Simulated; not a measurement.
CH3GeNSi, SMILES `N#[C][Ge][SiH3]` (excited triplet) (charge 0, multiplicity 3). This triplet is an excited state, above the relaxed singlet.

Cartesian coordinates (Å):
```xyz
7

N      3.3783     0.2154     0.0920
C      2.3366    -0.2913     0.1069
Ge     0.6673    -1.2003     0.1311
Si    -1.3050     0.1403     0.1182
H     -2.4259    -0.8277     0.1336
H     -1.3306     0.9688    -1.1126
H     -1.3206     0.9948     1.3315
```
Charge 0, spin multiplicity 3.

Task: Give the natural occupations of the active orbitals, the CASSCF energy and the corrected energy for the program with frozen-core SC-NEVPT2@CASSCF(6e,6o)/cc-pVTZ // PBE0-D3(BJ)/def2-TZVP.

Result: 
- natural occupations: 1.94, 1.94, 1.00, 1.00, 0.06, 0.06
- CASSCF energy: -2458.4761 Ha
- corrected energy: -2458.9927 Ha
